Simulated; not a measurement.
Program: an electronic-structure code.

Input:

```yaml
crystal:
  periodic: [false, false, false]
  atoms:
    - { symbol: S, position_ang: [1.511121, 0.509721, 1.095437] }
    - { symbol: Te, position_ang: [-0.6344, 0.789709, -0.04906] }
    - { symbol: H, position_ang: [-1.057396, -0.743257, 0.165875] }
total_charge: -1
basis:
  gaussian: { orbitals: def2-SVPD }
hamiltonian:
  xc: pbe
  dispersion: d4
md:
  timestep: 4.0
  n_steps: 25
  ensemble: nvt
  temperature: 1000.0
  initial_velocities: maxwell_boltzmann
  seed: 47363
scf:
  lower_state_search: "off"
```

Run as:

```bash
$ dft run input.yaml --threads 1 --pin off --max-ram 2048MiB --backend cpu --events-out ev --progress --plain --runs-dir out
```

Does this input run?

The program refused the input.

```
Error: YAML parse error: error: line 16 column 13: unknown variant `nvt`, expected one of nve, nve_milne, nvt_langevin, nvt_nose_hoover, npt_langevin
  --> <input>:16:13
   |
14 |   timestep: 4.0
15 |   n_steps: 25
16 |   ensemble: nvt
   |             ^ unknown variant `nvt`, expected one of nve, nve_milne, nvt_langevin, nvt_nose_hoover, npt_langevin
17 |   temperature: 1000.0
18 |   initial_velocities: maxwell_boltzmann
```

Run time: the PBE-D4/def2-SVPD dynamics run behind this (3 atoms in its input) lasted 0.02 s of wall time on one thread of Intel Xeon Platinum 8259CL (Skylake/Cascade Lake). The host was shared with other jobs. The program was a development build.
